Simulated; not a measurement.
All-electron atom: Mo+ in [Ar] 3d10 4s1.5 4p6 4d5 5p0.5 (fractional occupations, a model configuration). Calculated with a radial shooting solver on a logarithmic mesh with Libxc functionals: scalar-relativistic Kohn-Sham, r2SCAN, spin-polarised, spherical densities, finite nucleus; open shells are filled with parallel spins first (spin-orbit coupling, left out, can overturn this in heavy ions); meta-GGA in the generalised Kohn-Sham scheme; Fermi nuclear charge, rms radius 4.4091 fm.

Local quantities along the radius. ELF = 1/(1 + alpha^2) is the electron localisation function; alpha = (tau - tau_W)/tau_unif compares the Pauli kinetic energy density with that of the uniform gas (summed over spins). tau is taken from the large components.

```
   r/bohr * ELF (the largest magnitude, 1, reaches the edge; | marks zero)
 0.001856 |                                                      *
 0.002161 |                                                      *
 0.002496 |                                                      *
 0.002905 |                                                      *
 0.003355 |                                                      *
 0.003875 |                                                      *
 0.004511 |                                                      *
  0.00521 |                                                      *
 0.006065 |                                                      *
 0.007004 |                                                      *
 0.008154 |                                                      *
 0.009417 |                                                      *
  0.01088 |                                                      *
  0.01266 |                                                      *
  0.01462 |                                                      *
  0.01702 |                                                     *
  0.01966 |                                                     *
  0.02289 |                                                   *
  0.02643 |                                                *
  0.03052 |                                           *
  0.03554 |                                  *
  0.04104 |                        *
  0.04778 |                 *
  0.05518 |                *
  0.06423 |                   *
  0.07418 |                           *
  0.08567 |                                  *
  0.09974 |                                        *
   0.1152 |                                         *
   0.1341 |                                       *
   0.1549 |                               *
   0.1803 |                    *
   0.2082 |               *
   0.2405 |                 *
   0.2799 |                            *
   0.3233 |                                     *
   0.3764 |                                         *
   0.4346 |                                         *
    0.506 |                                    *
   0.5844 |                      *
   0.6749 |          *
   0.7857 |          *
   0.9074 |                       *
    1.056 |                                     *
     1.22 |                                         *
     1.42 |                                       *
     1.64 |                                  *
    1.894 |                          *
    2.205 |                  *
    2.547 |            *
    2.965 |        *
    3.424 |     *
    3.986 |    *
    4.603 |   *
    5.316 |   *
    6.189 |  *
    7.148 |*
    8.321 *
     9.61 *
    11.19 *
```

On this mesh the ELF has minima near r = 0.055, 0.21, 0.79 bohr, which separate the shells, and maxima near 0.12 (0.77), 0.38 (0.77), 1.2 (0.76).

The calculation behind this took 0.2 s (wall time) on one thread of AMD EPYC 7R43. The host was shared, so the time is rough.
